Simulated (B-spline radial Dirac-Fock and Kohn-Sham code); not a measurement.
Model: Dirac-Fock ΔSCF + Breit + QED. Program: a radial finite-basis atomic code. Free neutral atoms.

Q: Order these X-ray lines by photon energy, lowest first.
A. Pd Lβ4
B. Sb Lβ6
C. W Mγ
D. Bi Mγ
E. Bk Mζ2
F. Cd Lβ1

A: C (2037.0 eV), D (2739.2 eV), E (2786.9 eV), A (3048.2 eV), F (3317.7 eV), B (3971.5 eV).

Values without a named source are computed, but for edge energies of neutral atoms, which are taken from tables.
